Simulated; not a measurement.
Input file for C2H3NOSe (`NC(O)=C=[Se]`):

```yaml
crystal:
  periodic: [false, false, false]
  atoms:
    - {symbol: N, position_ang: [0.379054, -0.173707, 1.262476]}
    - {symbol: C, position_ang: [-0.105557, -0.191671, -0.036710]}
    - {symbol: O, position_ang: [-0.412578, -1.454805, -0.444248]}
    - {symbol: C, position_ang: [-0.288437, 0.880823, -0.781016]}
    - {symbol: Se, position_ang: [-0.628505, 2.291678, -1.677855]}
    - {symbol: H, position_ang: [1.225220, -0.717976, 1.379069]}
    - {symbol: H, position_ang: [0.480053, 0.756160, 1.638218]}
    - {symbol: H, position_ang: [-0.557049, -1.447502, -1.395733]}
basis:
  gaussian: {orbitals: def2-TZVPP}
correlation: {method: ccsd_t}
```

```sh
$ dft run in.yaml --threads 4 --pin off --events-out ev --progress --plain --max-ram 10444MiB
```

Log, shortened:

```
Functional definition: HF
1356 factors; integrals over basis functions are off by at most 1.0e-3 eV
mean field evaluation 1: about -70926.7851 eV, gradient 3.8e1 eV
mean field evaluation 2: about -70927.0835 eV, gradient 3.8e1 eV
mean field evaluation 4: about -70930.3048 eV, gradient 4.4e0 eV
mean field evaluation 8: about -70930.3773 eV, gradient 3.5e-1 eV
mean field evaluation 16: about -70930.3786 eV, gradient 2.2e-6 eV
mean field -70930.37862050 eV, -2606.6433359661 hartree, gradient 2.2e-6 eV, S^2 0.000000; 1 other end points of the search recorded, 0 dependent functions left out; unrestricted orbitals would lower it
determinant -70930.37862050 eV, -2606.6433359661 hartree, with singles and doubles -70958.61817366 eV, -2607.6811204031 hartree
determinant -70926.89244318 eV, -2606.5152213126 hartree, with singles and doubles -70955.23886451 eV, -2607.5569330823 hartree
13 core orbitals not correlated: weight in the atoms' cores, before any rotation towards them, 1.000 or more for the frozen orbitals, at most 0.000 for the correlated occupied ones
reference -70930.37862050 eV, -2606.6433359661 hartree; 19, 19 occupied and 182, 182 virtual orbitals, 1356 factors
second order -27.75947763 eV of doubles, -0.00000000 eV of singles
cycle   1  -28.03089083 eV  change    -1.8e0 eV  update   2.7e-2
cycle   2  -28.09490263 eV  change   -6.4e-2 eV  update   5.7e-3
cycle   3  -28.09005719 eV  change    4.8e-3 eV  update   3.6e-3
cycle   4  -28.08874190 eV  change    1.3e-3 eV  update   1.7e-3
cycle   5  -28.08914179 eV  change   -4.0e-4 eV  update   1.1e-3
cycle   6  -28.08949465 eV  change   -3.5e-4 eV  update   7.7e-4
cycle   7  -28.08987854 eV  change   -3.8e-4 eV  update   5.8e-4
cycle   8  -28.09003098 eV  change   -1.5e-4 eV  update   3.9e-4
cycle   9  -28.08987267 eV  change    1.6e-4 eV  update   1.4e-4
cycle  10  -28.08971711 eV  change    1.6e-4 eV  update   5.3e-5
cycle  11  -28.08975389 eV  change   -3.7e-5 eV  update   2.3e-5
perturbative correction -1.32962036 eV, -0.0488626471 hartree
Total energy: -70959.79799475 eV, -2607.7244780286 hartree
```

Run time 70 s (4 threads of an Intel Xeon Platinum 8488C on a shared host); peak host memory 3.4 GiB.

MP2 recovers 94.4 % of the CCSD(T) correlation energy and the triples give 4.5 %; T1 = 0.0162.
